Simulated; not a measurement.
Program: an electronic-structure code. Geometries: PBE0-D4/def2-TZVP. ΔE: electronic, gas phase. CCSD(T)/CBS adds triple-zeta CCSD(T) − MP2 to the extrapolated MP2 energy (def2 sets, frozen cores). For Ge outer-core shells are correlated without core-valence functions, which leaves a few kJ/mol of doubt a bond. Scalar relativity is left out up to krypton. One conformer a species, not always the lowest.

`C[N]([GeH3])[SiH2]O` + `OC(F)(F)F` → `FC(F)(F)[O][GeH3]` + `CN[SiH2]O`  (ligand exchange at a Ge–N bond)

```csv
level,ΔE (eV)
HF/def2-TZVPP,-0.42
SCS-MP2/def2-TZVPP,-0.25
```

Task: What does CCSD(T)/CBS give? (An estimate is asked.)

Result: Computed: -0.23 eV. The listed levels differ from it by -0.19, -0.02 eV.

Largest T1 diagnostic among the species: 0.012.

The D4 term adds +0.08 eV with B3LYP and +0.04 eV with PBE0; it sums over pairs of atoms, weighted by their polarisabilities, and B3LYP, whose exchange is more repulsive, gets the larger term. In def2-TZVPP, CCSD(T) changes the Hartree–Fock value by +0.19 eV (the triples alone add +0.03 eV) and MP2 changes it by +0.21 eV.

B3LYP here is the variant with VWN-RPA as its local correlation; programs differ in this.

CCSD(T)/CBS has its own doubt, a few kJ/mol and more with outer-core shells, so smaller differences from it don't rank the levels.

Wall-clock times of runs on species here: CCSD(T)/def2-TZVPP single point (4 runs), 8.5 s to 6.7 min each. They ran on 2 to 4 threads of various AMD EPYC and Arm Neoverse processors (where recorded), plus one NVIDIA H100 GPU for one of the runs. Some shared hosts and GPUs; development build.
